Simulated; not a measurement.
Ts I, configuration [Rn] 5f14 6d10 7s2 7p5 (a chosen configuration; the ground configuration is not known).

Calculated with a radial shooting solver on a logarithmic mesh with Libxc functionals: scalar-relativistic Kohn-Sham, LDA (Slater exchange, Perdew-Wang correlation), spin-polarised, spherical densities, point nucleus; open shells are filled with parallel spins first (spin-orbit coupling, left out, can overturn this in heavy ions).

Energy parts (hartree):
| part | energy |
|---|---|
| total | -53158.1103 |
| kinetic | 76107.4482 |
| electron-nucleus | -147025.6874 |
| Hartree | 18482.1122 |
| exchange-correlation | -721.9835 |

Orbitals (lengths in bohr, moments of r in powers of bohr):
orbital  occ.  eigenvalue (hartree)       <r>      <r^2>
1s up       1             -8088.092  0.008827  0.0001162
1s down     1             -8088.092  0.008827  0.0001162
2s up       1             -1687.855   0.03729   0.001684
2s down     1             -1687.854   0.03729   0.001684
2p up       3             -1205.380   0.03922   0.001902
2p down     3             -1205.380   0.03922   0.001902
3s up       1             -457.1293   0.09835    0.01115
3s down     1             -457.1291   0.09835    0.01115
3p up       3             -329.6685    0.1106    0.01424
3p down     3             -329.6683    0.1106    0.01424
3d up       5             -263.0477    0.1026    0.01229
3d down     5             -263.0475    0.1026    0.01229
4s up       1             -133.9527    0.2100    0.04985
4s down     1             -133.9524    0.2100    0.04985
4p up       3             -92.97366    0.2418    0.06640
4p down     3             -92.97333    0.2418    0.06640
4d up       5             -67.70303    0.2501    0.07183
4d down     5             -67.70268    0.2501    0.07183
4f up       7             -45.12520    0.2362    0.06415
4f down     7             -45.12487    0.2362    0.06415
5s up       1             -36.76571    0.4109     0.1889
5s down     1             -36.76515    0.4109     0.1889
5p up       3             -22.97234    0.4854     0.2644
5p down     3             -22.97175    0.4854     0.2644
5d up       5             -13.59278    0.5443     0.3351
5d down     5             -13.59207    0.5443     0.3351
6s up       1              -7.73828    0.8146     0.7379
6s down     1              -7.73689    0.8145     0.7379
5f up       7              -5.14092    0.6256     0.4515
5f down     7              -5.14001    0.6256     0.4514
6p up       3              -3.79046     1.024      1.171
6p down     3              -3.78879     1.024      1.171
6d up       5              -1.14940     1.352      2.075
6d down     5              -1.14485     1.349      2.065
7s up       1              -0.94244     1.851      3.834
7s down     1              -0.93093     1.846      3.813
7p up       3              -0.24046     2.843      9.222
7p down     2              -0.22459     2.862      9.377

The highest occupied level is 7p down at -6.111 eV. Summed over all electrons, <r^2> = 97.26 bohr^2, which gives a Langevin (diamagnetic) susceptibility term of -77 x 10^-6 cm^3/mol. The density falls to 0.001 e/bohr^3 at r = 4.85 bohr.

Cost: the run behind this needed 0.53 s (wall time) on one thread (processor not recorded).
